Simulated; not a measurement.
Results of a calculation; reference values are marked as such.
Q: Coulomb parameter of the 5d shell of the iridium ion Ir+ in the model configuration [Xe] 4f14 5d6 6s1 6p1, as a second difference U = [E(n + 0.25) + E(n - 0.25) - 2 E(n)] / (0.25)^2 with all orbitals relaxed. "Bare": the charge of the atom changes with n. "Screened": the 6p shell takes up the change at fixed total charge, which measures U(5d,5d) + U(6p,6p) - 2 U(5d,6p). Code: a radial shooting solver on a logarithmic mesh with Libxc functionals. Model: scalar-relativistic Kohn-Sham, LDA (Slater exchange, Perdew-Wang correlation), spin-unpolarised, spherical densities, finite nucleus; Fermi nuclear charge, rms radius 5.4032 fm. Estimate both.

A: U(bare) = 11.040 eV, U(screened by 6p) = 2.329 eV, against the Slater integral F0(5d,5d) = 15.361 eV with frozen orbitals.

Time and hardware: 5 timed runs behind this took 0.16 to 0.17 s of wall time each (median 0.17 s), on one thread (processor not recorded).
